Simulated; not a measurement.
A set of 12 reactions (hydrogenolysis), with CCSD(T)/CBS values in kJ/mol:

```json
{"reaction": "`O[SiH2]SBF` + H₂ → `BF` + `O[SiH2]S`", "ΔE": "58.3"}
{"reaction": "`C[CH2][Al]([OH])[F]` + H₂ → `[CH3][Al]([OH])[F]` + CH₄", "ΔE": "-86.1"}
{"reaction": "`C[SiH2]BS` + H₂ → `B[SiH2]C` + H₂S", "ΔE": "94.2"}
{"reaction": "`ClCC=[Se]` + H₂ → `CCl` + `C=[Se]`", "ΔE": "-38.7"}
{"reaction": "`CC[O][InH][Cl]` + H₂ → `CC[O][InH2]` + HCl", "ΔE": "114.7"}
{"reaction": "`N#[C][Ge]([F])([F])[F]` + H₂ → `[F][GeH]([F])[F]` + `C#N`", "ΔE": "-32.9"}
{"reaction": "`[OH][Mg][Br]` + H₂ → `[OH][MgH]` + HBr", "ΔE": "189.1"}
{"reaction": "`OCS` + H₂ → CH₃OH + H₂S", "ΔE": "-66.4"}
{"reaction": "`C[SiH2]C(O)O` + H₂ → `C[SiH3]` + `OCO`", "ΔE": "-46.0"}
{"reaction": "`[NH2][AlH][CH2][SiH2]Cl` + H₂ → `C[SiH2]Cl` + `[NH2][AlH2]`", "ΔE": "0.1"}
{"reaction": "`OC(F)=C(F)F` + H₂ → `FC=C(F)F` + H₂O", "ΔE": "-94.0"}
{"reaction": "`[CH3][GeH]([F])[SH]` + H₂ → `[F][GeH2][SH]` + CH₄", "ΔE": "-20.7"}
```

Program: an electronic-structure code. Geometries: PBE0-D4/def2-TZVP. ΔE: electronic, gas phase. CCSD(T)/CBS is the MP2 limit (def2-TZVPP, def2-QZVPP) plus CCSD(T) − MP2 in def2-TZVPP, frozen cores. This one scheme is used for every species. Functionals use def2-TZVPP. B3LYP here is the variant with VWN-RPA as its local correlation; programs differ in this. Elements past krypton have def2 core potentials. For Br, Ge, In, Mg, Se outer-core shells are correlated without core-valence functions, which leaves a few kJ/mol of doubt a bond. Scalar relativity is left out up to krypton. One conformer a species, not always the lowest.

(1) Give the mean, mean absolute and largest difference (level minus CCSD(T)/CBS, kJ/mol) for: PBE-D4, r2SCAN-D4, ωB97X-V, B2PLYP, r2SCAN, PBE0, B3LYP, MP2/def2-TZVPP, SCS-MP2/def2-TZVPP, CCSD/def2-TZVPP, MP2/def2-QZVPP, SCS-MP2/def2-QZVPP, HF/CBS(def2), MP2/CBS(def2). (Best estimate.)

The largest T1 diagnostic in the set is 0.016, for `CC[O][InH2]` (customary mark 0.02).

CCSD(T)/CBS is a level of theory with its own doubt, and the functionals carry their triple-zeta basis error, so these figures describe this set and don't rank the functionals.

Results:

(1) The program gave:
```csv
level,mean,mean absolute,largest
PBE-D4,4.1,7.6,18.2
r2SCAN-D4,4.3,5.2,17.3
ωB97X-V,-2.0,4.1,12.6
B2PLYP,-4.5,5.3,-10.5
r2SCAN,2.9,4.6,16.6
PBE0,-4.3,6.0,-10.0
B3LYP,-9.4,10.5,-18.2
MP2/def2-TZVPP,4.4,4.4,10.4
SCS-MP2/def2-TZVPP,-1.5,2.9,7.1
CCSD/def2-TZVPP,-6.8,7.0,-10.9
MP2/def2-QZVPP,5.3,5.3,8.9
SCS-MP2/def2-QZVPP,-0.6,2.3,-4.2
HF/CBS(def2),-21.3,21.8,-38.6
MP2/CBS(def2),6.3,6.4,11.7
```

Wall-clock times of runs on species here (2 to 13 atoms): PBE-D4/def2-TZVPP single point (35 runs), 0.1 to 3.9 s each on 2 to 4 threads; r2SCAN-D4/def2-TZVPP single point (35 runs), 0.2 to 7.5 s each on 2 to 4 threads; wB97X-V/def2-TZVPP single point (35 runs), 0.15 to 13 s each on 2 to 4 threads; PBE0-D4/def2-TZVP relaxation (35 runs), 0.15 to 61 s each on 2 to 4 threads; CCSD(T)/def2-TZVPP single point (35 runs), 0.1 s to 4.4 min each on 2 to 4 threads, plus one NVIDIA H100 GPU for 2 of the runs; PBE0-D4/def2-TZVP vibrational analysis (31 runs), 0.15 s to 5.3 min each on 2 to 4 threads. They ran on various AMD EPYC, Arm Neoverse and Intel Xeon processors (where recorded). Some hosts and some GPUs were shared, so the times are rough. The program was a development build.
